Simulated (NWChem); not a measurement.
```csv
,SMILES,formula,geometry optimised at
A,F[SiH](F)[SiH](F)F,Si2H2F4,B3LYP/6-31G* (spherical d)
B,[Ba]([SH])[F],BaHSF,PBE0/def2-SVP
C,F[Si](F)(F)[GeH3],GeSiH3F3,PBE0/def2-SVP
D,[Cl][Rb],RbCl,PBE0/def2-SVP
```

Problem. Rank by static isotropic polarisability, lowest first, as NWChem gives it at PBE/def2-SVPD; def2 core potentials past Kr. Flexible species stand in one conformer each, which need not be the lowest.

Solution. D (45.2 bohr³), A (52.9 bohr³), C (59.3 bohr³), B (72.7 bohr³)
